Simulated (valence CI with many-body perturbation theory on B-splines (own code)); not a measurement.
# Fl XXXIV: one-electron terms

Computed by valence CI with perturbative core correlation (CI+MBPT): three valence electrons over a frozen Dirac-Fock core [Xe] 4f14 5d10, radial functions for each j: 8 s, 8 p, 9 d, 9 f, 6 g, 3 h, 2 i, with the one-electron correlation potential Σ1 (screened to all orders), the two-electron term Σ2, the three-electron term Σ3, Breit, model QED; selected single and double excitations, second order for the rest, scaled by the run's own slope (own B-spline code, finite nucleus).

The last digits are not significant, and no measured levels were compared; by estimate large intervals hold to a few tenths of a per cent, small ones and those within an open d or f shell to about a per cent. The start configuration was taken from a lighter ion of the sequence.

These are the spectroscopic orbitals of the CI (the correlating ones are not listed), shaped by the core and the other valence electrons. h is the expectation value of the core's Dirac-Fock operator, without the valence repulsion; Σ1 is computed up to l = 3 at one energy for each symmetry, that of its lowest orbital but kept below the first core excitation, so for empty shells it is not the orbital's own correlation shift; Breit and QED include the response of the core.

```csv
Orbital,h (hartree),Σ1 (cm⁻¹),Breit (cm⁻¹),QED (cm⁻¹),⟨r⟩ (bohr)
6s1/2,-37.467,-28808,8903,6658,0.7487
7s1/2,-24.035,-9682,4438,3302,1.163
8s1/2,-16.82,-4753,2494,1890,1.663
6p1/2,-35.431,-30599,13558,1408,0.7689
7p1/2,-22.961,-10179,6893,717,1.194
8p1/2,-16.179,-5020,3850,417,1.705
6p3/2,-31.487,-23181,4832,1392,0.8710
7p3/2,-20.925,-8711,2636,762,1.312
8p3/2,-14.969,-4454,1922,456,1.846
6d3/2,-28.444,-18652,3991,-286,0.9148
7d3/2,-19.233,-7839,2222,-151,1.381
8d3/2,-13.931,-4246,1370,-90.9,1.935
6d5/2,-27.796,-16916,2487,-46.0,0.9384
7d5/2,-18.879,-7311,1404,-20.3,1.409
8d5/2,-13.714,-4008,903,-11.0,1.967
5f5/2,-38.592,-26304,1940,-1054,0.5621
6f5/2,-24.079,-13671,1062,-390,1.000
5f7/2,-38.202,-24893,-1.3,-745,0.5704
6f7/2,-23.894,-13479,260,-266,1.010
5g7/2,-29.921,,-1346,-517,0.5996
5g9/2,-29.862,,-2140,-436,0.6028
```

Among the shells of the start configuration 5f1 6s2, Σ1 is largest in size for 6s1/2, where it is 0.35 % of h.

Lowest root of each symmetry, sizes in configuration state functions:

| J | Parity | Roots | Reference | Variational | Second order | Change by selected CI (cm⁻¹) | Change by second order (cm⁻¹) |
| --- | --- | --- | --- | --- | --- | --- | --- |
| 1/2 | even | 3 | 34 | 4777 | 11377 | -5676 | -2 |
| 3/2 | even | 4 | 61 | 7932 | 25270 | -3087 | -3 |
| 5/2 | even | 4 | 77 | 9567 | 28966 | -3491 | -4 |
| 7/2 | even | 4 | 79 | 10096 | 37245 | -2274 | -3 |
| 9/2 | even | 4 | 74 | 9948 | 32638 | -2753 | -3 |
| 11/2 | even | 3 | 61 | 8378 | 31618 | -2224 | -3 |
| 13/2 | even | 2 | 47 | 6207 | 25766 | -2837 | -5 |
| 1/2 | odd | 2 | 20 | 3320 | 8457 | -5229 | -2 |
| 3/2 | odd | 6 | 37 | 6730 | 14535 | -4633 | -2 |
| 5/2 | odd | 8 | 44 | 10288 | 36380 | -5514 | -2 |
| 7/2 | odd | 8 | 44 | 10888 | 41195 | -3854 | -2 |
| 9/2 | odd | 7 | 38 | 9117 | 23840 | -2883 | -1 |
| 11/2 | odd | 5 | 28 | 7758 | 22730 | -2417 | -1 |
| 13/2 | odd | 3 | 16 | 5951 | 19872 | -3071 | -2 |
| 15/2 | odd | 3 | 9 | 4647 | 9647 | -3307 | -2 |
| 17/2 | odd | 1 | 2 | 2730 | 11579 | -3565 | -2 |

Time and hardware: the run behind this took 2.9 min of wall time on one thread of Intel Xeon at 2.3 GHz. The host was shared with other jobs.
